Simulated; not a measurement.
Start from `CO[SiH](N)N` and change one atom or group to get `CN[SiH](N)N`.

PBE0-D4/def2-TZVP geometries, multiplicity 1. Each molecule was computed in one conformer, which needn't be the lowest.

```csv
property,`CO[SiH](N)N`
HOMO energy (PBE0/def2-TZVPP) / eV,-7.39
HOMO–LUMO gap (PBE/def2-TZVPP) / eV,6.06
LUMO energy (PBE/def2-TZVPP) / eV,0.14
HOMO energy (ωB97M-V/def2-TZVPP) / eV,-9.80
LUMO energy (PBE0/def2-TZVPP) / eV,0.96
LUMO energy (B3LYP/def2-TZVPP) / eV,0.60
```

Problem. What does the change do to each property? (Best estimate.)

Solution. Computed: 
```
                             property  `CN[SiH](N)N`  shift
   HOMO energy (PBE0/def2-TZVPP) / eV          -6.52   0.87
  HOMO–LUMO gap (PBE/def2-TZVPP) / eV           5.44  -0.62
    LUMO energy (PBE/def2-TZVPP) / eV           0.29   0.15
HOMO energy (ωB97M-V/def2-TZVPP) / eV          -8.87   0.93
   LUMO energy (PBE0/def2-TZVPP) / eV           1.10   0.14
  LUMO energy (B3LYP/def2-TZVPP) / eV           0.75   0.15
```

With PBE0 the HOMO rises by 0.87 eV and the LUMO rises by 0.14 eV, so the gap narrows by about 0.73 eV. PBE moves the HOMO by 0.78 eV and ωB97M-V by 0.93 eV.

B3LYP here is the variant with VWN-RPA as its local correlation; programs differ in this.

Positive LUMOs are unbound, so they and the gaps depend on the basis.

Wall times of runs on species here (13 to 14 atoms): PBE0-D4/def2-TZVPP single point (2 runs), 3.5 to 15 s each on 2 to 4 threads, plus one NVIDIA H100 GPU for one of the runs; PBE0-D4/def2-TZVP relaxation (2 runs), 34 to 76 s each on 2 to 4 threads, plus one NVIDIA H100 GPU for one of the runs. They ran on AMD EPYC 7R13 or Arm Neoverse V1. The hosts and some GPUs were shared, so the times are rough. The program was a development build.
